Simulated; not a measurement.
Relaxation of H2Sb (intended: SMILES [SbH2]; every atom displaced at random, sigma 0.30 A). Method: frozen-core CCSD(T)/def2-TZVP with def2 ECPs, unrestricted.

Input:
```yaml
crystal:
  periodic: [false, false, false]
  atoms:
    - { symbol: Sb, position_ang: [-0.3707, 1.4512, -0.2092] }
    - { symbol: H, position_ang: [-1.3286, -0.847, 0.1103] }
    - { symbol: H, position_ang: [1.6993, -0.6042, 0.0989] }
basis:
  gaussian: { orbitals: def2-TZVP }
correlation:
  method: ccsd_t
scf:
  omitted_lower_state_checks: [cluster_reference, increment]
magnetization:
  spin_polarized: true
  initial_magnetization: 1
relax:
  f_tol: 0.004
  max_steps: 150
  escape_saddle: false
```

Output:

```
[...]
perturbative tasks: 6272 of 31360
perturbative tasks: 7840 of 31360
perturbative tasks: 9408 of 31360
perturbative tasks: 10976 of 31360
perturbative tasks: 12544 of 31360
perturbative tasks: 14112 of 31360
perturbative tasks: 15680 of 31360
perturbative tasks: 17248 of 31360
perturbative tasks: 18816 of 31360
perturbative tasks: 20384 of 31360
perturbative tasks: 21952 of 31360
perturbative tasks: 23520 of 31360
perturbative tasks: 25088 of 31360
perturbative tasks: 26656 of 31360
perturbative tasks: 28224 of 31360
perturbative tasks: 29792 of 31360
perturbative correction -0.21915341 eV, -0.0080537393 hartree
the calculation of the forces begins
relax step   7: F+E_penalty+E_count = -6551.12681400 eV  Δ(F+E_penalty+E_count) = -4.389e-2 eV  max|allowed force component| = 5.157e-2 eV/Å  Δτ_max = 0.0551 Å  (37 SCF iters, accepted)
these checks for a lower state are left out or cut short: starts, cluster_reference, orbital_swaps, neighbouring_geometries, increment
integrals: 0.05 GiB planned
622 factors; integrals over basis functions are off by at most 9.6e-4 eV
mean field: 0.12 GiB planned
mean field -6541.71837184 eV, -240.4037160292 hartree, gradient 2.4e-6 eV, S^2 0.766469; 0 other end points of the search recorded, 0 dependent functions left out
4 core orbitals not correlated
reference -6541.71837184 eV, -240.4037160292 hartree; 9, 8 occupied and 49, 50 virtual orbitals, 622 factors
densities: 0.31 GiB planned
second order -8.97572923 eV of doubles, -0.00000000 eV of singles
coupled cluster: 0.24 GiB planned
cycle   1  -8.89488971 eV  change    8.1e-2 eV  update   7.3e-2  0.16 s
cycle   2  -9.16747652 eV  change   -2.7e-1 eV  update   2.3e-2  0.16 s
cycle   3  -9.19227719 eV  change   -2.5e-2 eV  update   1.0e-2  0.17 s
cycle   4  -9.18885145 eV  change    3.4e-3 eV  update   2.8e-3  0.17 s
cycle   5  -9.18939945 eV  change   -5.5e-4 eV  update   8.6e-4  0.19 s
cycle   6  -9.18926793 eV  change    1.3e-4 eV  update   3.1e-4  0.19 s
cycle   7  -9.18930940 eV  change   -4.1e-5 eV  update   9.7e-5  0.18 s
cycle   8  -9.18933330 eV  change   -2.4e-5 eV  update   3.1e-5  0.16 s
cycle   9  -9.18933204 eV  change    1.3e-6 eV  update   1.2e-5  0.17 s
cycle  10  -9.18933278 eV  change   -7.4e-7 eV  update   4.2e-6  0.24 s
cycle  11  -9.18933311 eV  change   -3.3e-7 eV  update   1.4e-6  0.25 s
perturbative tasks: 0 of 31360
perturbative tasks: 1568 of 31360
perturbative tasks: 3136 of 31360
perturbative tasks: 4704 of 31360
perturbative tasks: 6272 of 31360
perturbative tasks: 7840 of 31360
perturbative tasks: 9408 of 31360
perturbative tasks: 10976 of 31360
perturbative tasks: 12544 of 31360
perturbative tasks: 14112 of 31360
perturbative tasks: 15680 of 31360
perturbative tasks: 17248 of 31360
perturbative tasks: 18816 of 31360
perturbative tasks: 20384 of 31360
perturbative tasks: 21952 of 31360
perturbative tasks: 23520 of 31360
perturbative tasks: 25088 of 31360
perturbative tasks: 26656 of 31360
perturbative tasks: 28224 of 31360
perturbative tasks: 29792 of 31360
perturbative correction -0.21939432 eV, -0.0080625925 hartree
the calculation of the forces begins
relax step   8: F+E_penalty+E_count = -6551.12709927 eV  Δ(F+E_penalty+E_count) = -2.853e-4 eV  max|allowed force component| = 1.338e-2 eV/Å  Δτ_max = 0.0089 Å  (37 SCF iters, accepted)
these checks for a lower state are left out or cut short: starts, cluster_reference, orbital_swaps, neighbouring_geometries, increment
integrals: 0.05 GiB planned
622 factors; integrals over basis functions are off by at most 9.6e-4 eV
mean field: 0.12 GiB planned
mean field evaluation 256: about -6541.7186 eV, gradient 2.8e-5 eV
mean field -6541.71860944 eV, -240.4037247607 hartree, gradient 1.7e-6 eV, S^2 0.766471; 0 other end points of the search recorded, 0 dependent functions left out
4 core orbitals not correlated
reference -6541.71860944 eV, -240.4037247607 hartree; 9, 8 occupied and 49, 50 virtual orbitals, 622 factors
densities: 0.31 GiB planned
second order -8.97528898 eV of doubles, -0.00000000 eV of singles
coupled cluster: 0.24 GiB planned
cycle   1  -8.89457667 eV  change    8.1e-2 eV  update   7.3e-2  0.17 s
cycle   2  -9.16722363 eV  change   -2.7e-1 eV  update   2.3e-2  0.16 s
cycle   3  -9.19203447 eV  change   -2.5e-2 eV  update   1.0e-2  0.15 s
cycle   4  -9.18861433 eV  change    3.4e-3 eV  update   2.8e-3  0.16 s
cycle   5  -9.18916252 eV  change   -5.5e-4 eV  update   8.6e-4  0.16 s
cycle   6  -9.18903097 eV  change    1.3e-4 eV  update   3.1e-4  0.16 s
cycle   7  -9.18907253 eV  change   -4.2e-5 eV  update   9.7e-5  0.15 s
cycle   8  -9.18909660 eV  change   -2.4e-5 eV  update   3.1e-5  0.15 s
cycle   9  -9.18909500 eV  change    1.6e-6 eV  update   1.2e-5  0.15 s
cycle  10  -9.18909592 eV  change   -9.2e-7 eV  update   4.2e-6  0.16 s
cycle  11  -9.18909618 eV  change   -2.6e-7 eV  update   1.4e-6  0.17 s
perturbative tasks: 0 of 31360
perturbative tasks: 1568 of 31360
perturbative tasks: 3136 of 31360
perturbative tasks: 4704 of 31360
perturbative tasks: 6272 of 31360
perturbative tasks: 7840 of 31360
perturbative tasks: 9408 of 31360
perturbative tasks: 10976 of 31360
perturbative tasks: 12544 of 31360
perturbative tasks: 14112 of 31360
perturbative tasks: 15680 of 31360
perturbative tasks: 17248 of 31360
perturbative tasks: 18816 of 31360
perturbative tasks: 20384 of 31360
perturbative tasks: 21952 of 31360
perturbative tasks: 23520 of 31360
perturbative tasks: 25088 of 31360
perturbative tasks: 26656 of 31360
perturbative tasks: 28224 of 31360
perturbative tasks: 29792 of 31360
perturbative correction -0.21940988 eV, -0.0080631642 hartree
the calculation of the forces begins
relax step   9: F+E_penalty+E_count = -6551.12711550 eV  Δ(F+E_penalty+E_count) = -1.623e-5 eV  max|allowed force component| = 6.408e-4 eV/Å  Δτ_max = 0.0017 Å  (26 SCF iters, accepted)
these checks for a lower state are left out or cut short: cluster_reference, increment
integrals: 0.05 GiB planned
622 factors; integrals over basis functions are off by at most 9.6e-4 eV
mean field: 0.12 GiB planned
mean field -6541.71860944 eV, -240.4037247607 hartree, gradient 1.7e-6 eV, S^2 0.766471; 1 other end points of the search recorded, 0 dependent functions left out
4 core orbitals not correlated
reference -6541.71860944 eV, -240.4037247607 hartree; 9, 8 occupied and 49, 50 virtual orbitals, 622 factors
densities: 0.31 GiB planned
second order -8.97528898 eV of doubles, -0.00000000 eV of singles
coupled cluster: 0.24 GiB planned
cycle   1  -8.89457667 eV  change    8.1e-2 eV  update   7.3e-2  0.25 s
cycle   2  -9.16722363 eV  change   -2.7e-1 eV  update   2.3e-2  0.23 s
cycle   3  -9.19203447 eV  change   -2.5e-2 eV  update   1.0e-2  0.27 s
cycle   4  -9.18861433 eV  change    3.4e-3 eV  update   2.8e-3  0.27 s
cycle   5  -9.18916252 eV  change   -5.5e-4 eV  update   8.6e-4  0.26 s
cycle   6  -9.18903097 eV  change    1.3e-4 eV  update   3.1e-4  0.27 s
cycle   7  -9.18907254 eV  change   -4.2e-5 eV  update   9.7e-5  0.28 s
cycle   8  -9.18909660 eV  change   -2.4e-5 eV  update   3.1e-5  0.26 s
cycle   9  -9.18909499 eV  change    1.6e-6 eV  update   1.2e-5  0.26 s
cycle  10  -9.18909593 eV  change   -9.4e-7 eV  update   4.2e-6  0.27 s
cycle  11  -9.18909617 eV  change   -2.4e-7 eV  update   1.4e-6  0.25 s
perturbative tasks: 0 of 31360
perturbative tasks: 1568 of 31360
perturbative tasks: 3136 of 31360
perturbative tasks: 4704 of 31360
perturbative tasks: 6272 of 31360
perturbative tasks: 7840 of 31360
perturbative tasks: 9408 of 31360
perturbative tasks: 10976 of 31360
perturbative tasks: 12544 of 31360
perturbative tasks: 14112 of 31360
perturbative tasks: 15680 of 31360
perturbative tasks: 17248 of 31360
perturbative tasks: 18816 of 31360
perturbative tasks: 20384 of 31360
perturbative tasks: 21952 of 31360
perturbative tasks: 23520 of 31360
perturbative tasks: 25088 of 31360
perturbative tasks: 26656 of 31360
perturbative tasks: 28224 of 31360
perturbative tasks: 29792 of 31360
perturbative correction -0.21940987 eV, -0.0080631641 hartree
the calculation of the forces begins
Total energy: -6551.12711548 eV, -240.7494809804 hartree
Atom 0 at    -0.084418     0.788360    -0.112754 Å, force     0.000415    -0.000641     0.000094 eV/Å
Atom 1 at    -1.161178    -0.521734     0.065324 Å, force    -0.000112     0.000160    -0.000024 eV/Å
Atom 2 at     1.245596    -0.266626     0.047430 Å, force    -0.000303     0.000480    -0.000071 eV/Å
Dipole moment:    -0.003645     0.033959    -0.004857 e Å
Checks for a lower state left out: cluster_reference, increment
```

Vibrations at the relaxed geometry, end of the output:

```
perturbative tasks: 7840 of 31360
perturbative tasks: 9408 of 31360
perturbative tasks: 10976 of 31360
perturbative tasks: 12544 of 31360
perturbative tasks: 14112 of 31360
perturbative tasks: 15680 of 31360
perturbative tasks: 17248 of 31360
perturbative tasks: 18816 of 31360
perturbative tasks: 20384 of 31360
perturbative tasks: 21952 of 31360
perturbative tasks: 23520 of 31360
perturbative tasks: 25088 of 31360
perturbative tasks: 26656 of 31360
perturbative tasks: 28224 of 31360
perturbative tasks: 29792 of 31360
perturbative correction -0.21935402 eV, -0.0080611115 hartree
the calculation of the forces begins
Total energy: -6551.12711249 eV, -240.7494808706 hartree
Atom 0 at    -0.084418     0.788360    -0.112754 Å, force     0.000422    -0.000640     0.000094 eV/Å
Atom 1 at    -1.161178    -0.521734     0.065324 Å, force    -0.000116     0.000157    -0.000023 eV/Å
Atom 2 at     1.245596    -0.266626     0.047430 Å, force    -0.000305     0.000484    -0.000071 eV/Å
Dipole moment:    -0.003646     0.033959    -0.004857 e Å
Vibrations: 852.94 1967.29 1973.63 cm⁻¹, zero-point energy 0.297182 eV
Checks for a lower state left out: cluster_reference, increment
```

Outcome: the intended bonds are there; minimum. Frozen orbitals beyond the core potentials: 4. Spin–orbit coupling is left out, which matters for heavy atoms. <S²> of the reference = 0.77. Bonds are judged by distance (1.2 times the sum of covalent radii, 1.32 for bridging hydrogen, 1.5 where pieces are held stiffly; atoms across a flat four-ring of two O, N, S or halogen bridges, and doubly bridged s-block atoms, are not joined).
